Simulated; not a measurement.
Values are calculated unless marked as measured or tabulated.
Eu IV, configuration [Kr] 4d10 4f6 5s1.5 5p6 5d0.5 (fractional occupations, a model configuration).

Code: a radial shooting solver on a logarithmic mesh with Libxc functionals. Model: Dirac Kohn-Sham, LDA (Slater exchange, Perdew-Wang correlation), spin-unpolarised, spherical densities, finite nucleus; open shells fill j = l - 1/2 first; Fermi nuclear charge, rms radius 5.1115 fm.

Energy parts (hartree):
part                       energy
total                 -10841.6408
kinetic                11784.1360
electron-nucleus      -26539.0998
Hartree                 4147.9460
exchange-correlation    -234.6231

Orbitals (lengths in bohr, moments of r in powers of bohr; r(max) is where P^2 peaks):
orbital,occ.,eigenvalue (hartree),r(max)
1s1/2,2,-1774.999,0.01421
2s1/2,2,-292.4117,0.08079
2p1/2,2,-277.6092,0.06108
2p3/2,4,-253.8246,0.06681
3s1/2,2,-65.30280,0.2293
3p1/2,2,-58.88934,0.2163
3p3/2,4,-54.04400,0.2285
3d3/2,4,-42.89293,0.1817
3d5/2,6,-41.83768,0.1851
4s1/2,2,-13.93608,0.5277
4p1/2,2,-11.45694,0.5324
4p3/2,4,-10.37783,0.5586
4d3/2,4,-6.28388,0.5677
4d5/2,6,-6.08948,0.5763
4f5/2,6,-1.30033,0.5821
4f7/2,0,-1.27513,0.5870
5s1/2,1.5,-2.73410,1.216
5p1/2,2,-2.03462,1.319
5p3/2,4,-1.87474,1.391
5d3/2,0.5,-0.94895,1.796
5d5/2,0,-0.93255,1.827
6s1/2,0,-0.83694,2.872
6p1/2,0,-0.65870,3.282
6p3/2,0,-0.62833,3.433

The highest occupied level is 5d3/2 at -25.822 eV. The configuration is held as typed, so some empty levels lie below it. Summed over all electrons, <r^2> = 36.90 bohr^2, which gives a Langevin (diamagnetic) susceptibility term of -29.2 x 10^-6 cm^3/mol. The density falls to 0.001 e/bohr^3 at r = 3.40 bohr. The electron density at the nucleus is 5.767e+05 e/bohr^3.

Time and hardware: the calculation behind this took 0.15 s on one thread (processor not recorded).
